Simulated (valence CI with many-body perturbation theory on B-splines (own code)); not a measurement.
Basis-set convergence for Mt⁷⁷⁺

Computed by configuration interaction combined with many-body perturbation theory (CI+MBPT): four valence electrons over a frozen Dirac-Fock core [Ar] 3d10, radial functions for each j: 9 s, 9 p, 8 d, 6 f, 3 g, 1 h, with the one-electron correlation potential Σ1, the two-electron term Σ2, the three-electron term Σ3, Breit, model QED; selected CI, second order for the rest, scaled by the run's own slope (own B-spline code, finite nucleus).

The last digits are not significant, and no measured levels were compared; by estimate large intervals hold to a few tenths of a per cent, small ones and those within an open d or f shell to about a per cent.

The reference run has the lowest level (4s^2 4p1/2^2) J=0 and an ionisation energy of 7037.65 eV. Its largest variational space holds 19998 state functions.

Levels are named by their leading jj configuration (3d3/2^4 stands for four electrons in 3d with j = 3/2), which in mixed levels can hold well under half, so a name can repeat and another be missing.

Changed runs:
A. basis 6 s, 6 p, 5 d, 3 f, 1 g
B. basis 5 s, 5 p, 4 d, 2 f

Excitation energies of the reference run in cm⁻¹, and shifts in cm⁻¹:

```csv
Level,Reference,A,B
(4s^2 4p1/2 4p3/2) J=1,6491980,-190,-687
(4s^2 4p1/2 4p3/2) J=2,6546330,-66,-218
(4s 4p1/2^2 4p3/2) J=2,8118930,-186,-615
(4s 4p1/2^2 4p3/2) J=1,8309690,-76,-96
(4s^2 4p1/2 4d3/2) J=2,8773310,-102,+14
(4s^2 4p1/2 4d3/2) J=1,9048900,+209,+1432
(4s^2 4p1/2 4d5/2) J=2,10117300,-74,+249
(4s^2 4p1/2 4d5/2) J=3,10136600,+64,+827
(4s 4p1/2^2 4d3/2) J=1,10418200,-157,+23
(4s 4p1/2^2 4d3/2) J=2,10477700,-22,+552
(4s 4p1/2^2 4d5/2) J=3,11726100,-144,+70
(4s 4p1/2^2 4d5/2) J=2,11838900,+116,+1150
Ionisation energy (eV),7037.65,-0.06,-0.20
```

Run times: 3 timed runs behind this needed 24 to 49 s of wall time each, on one thread of Arm Neoverse V1. The hosts were shared, so the times are rough.
